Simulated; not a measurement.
Reactions of C₅H₈, SMILES `C#CC(C)C`.

Gas-phase electronic energies from the program, PBE0-D4/def2-TZVP geometries. CCSD(T)/CBS is the MP2 limit (def2-TZVPP, def2-QZVPP) plus CCSD(T) − MP2 in def2-TZVPP, frozen cores. This one scheme is used for every species. Functionals use def2-TZVPP. Elements past krypton have def2 core potentials. For Ga, Ge, In, Sn outer-core shells are correlated without core-valence functions, which leaves a few kJ/mol of doubt a bond. Scalar relativity is left out up to krypton. Each species was taken in one conformer, which may not be the lowest.

```csv
reaction,B2PLYP (kJ/mol),ωB97X-V (kJ/mol),PBE-D4 (kJ/mol),CCSD/CBS(def2) (kJ/mol)
`C#CC(C)C` + `C[O][GeH]([F])[SH]` → `C[O][GeH]([F])[S]C` + `C#CCC`,14,15,11,16
`C#CC(C)C` + `[NH2][In]([Cl])[Cl]` → `C[NH][In]([Cl])[Cl]` + `C#CCC`,44,44,43,46
`C#CC(C)C` + `[OH][GaH][Cl]` → `CC(C)[O][GaH][Cl]` + acetylene,61,55,59,58
`C#CC(C)C` → `C=C1CCC1`,-17,-38,-43,-20
`C#CC(C)C` + `[NH2][Sn]([Cl])([Cl])[Cl]` → `CC(C)[NH][Sn]([Cl])([Cl])[Cl]` + acetylene,47,41,45,39
`C#CC(C)C` + `[CH3][AlH][OH]` → `C#C[O][AlH][CH3]` + propane,57,55,49,67
`C#CC(C)C` + SiH₄ → `C#C[SiH3]` + propane,-51,-45,-45,-50
```

Q: Give the CCSD(T)/CBS values in the same order. (Best estimate.)

A: the program gave: 16, 47, 56, -20, 36, 69, -50 kJ/mol.

Largest T1 diagnostic: 0.013, for `C[NH][In]([Cl])[Cl]`.

Wall times of runs on species here: PBE0-D4/def2-TZVP vibrational analysis (14 runs), 6 s to 8.9 min each. They ran on 2 to 4 threads of various AMD EPYC, Arm Neoverse and Intel Xeon processors (where recorded), plus one NVIDIA H100 GPU for one of the runs. Some shared hosts and GPUs; development build.
